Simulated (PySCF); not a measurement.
Bonds: In1-O2, In1-C11, In1-C15, In1-C19, O2-C3, O2-C4. C3 carries H5, H6, H7; C4 carries H8, H9, H10; C11 carries H12, H13, H14; C15 carries H16, H17, H18; C19 carries H20, H21, H22.

Geometry: PBE0-D3(BJ)/def2-SVP; GIAO shifts from PySCF 2.14.0 with density-fitted response routines, gas phase, scalar relativity only through the core potential, averaged over equivalent atoms.

At PBE0/pcSseg-1 (def2-TZVP on In) (227 basis functions, 3.3 min wall time (2.4 min CPU) on 1 thread of an Intel Xeon, shared host):
```
                              atoms  δ (ppm)
                                 O2      4.2
                              C3/C4     60.3
                        C11/C15/C19     -9.9
                 H5/H6/H7/H8/H9/H10     3.22
H12/H13/H14/H16/H17/H18/H20/H21/H22    -0.30
```

Chemical shifts δ = σref − σ; 17O (334.56 ppm) vs H2O; 13C (184.41 ppm), 1H (31.27 ppm) vs TMS, all at this level.

**Question.** Estimate the result of repeating the calculation with KT2/pcSseg-1 (def2-TZVP on In).

**Answer.** 
```csv
atoms,δ at KT2/pcSseg-1 (def2-TZVP on In),change
O2,15.5,+11.3
C3/C4,61.5,+1.2
C11/C15/C19,-7.6,+2.3
H5/H6/H7/H8/H9/H10,3.31,+0.09
H12/H13/H14/H16/H17/H18/H20/H21/H22,-0.20,+0.10
```

References, each an isolated molecule treated in the same way: 17O (330.66 ppm) vs H2O; 13C (183.22 ppm), 1H (31.18 ppm) against TMS.

The largest change is at O2 (oxygen bonded to 2 C, In). Cost: 227 basis functions, 4.2 min wall time (3 min CPU) on 1 thread of an Intel Xeon, shared host.

In is described by an effective core potential, so it has no shielding of its own here; spin–orbit effects on the atoms bonded to it, which can be large, are absent, and the values of these neighbours are rough. Experimental scales use liquid or dissolved standards, which lie at an offset from isolated H2O (liquid H2O: subtract about 36 ppm).
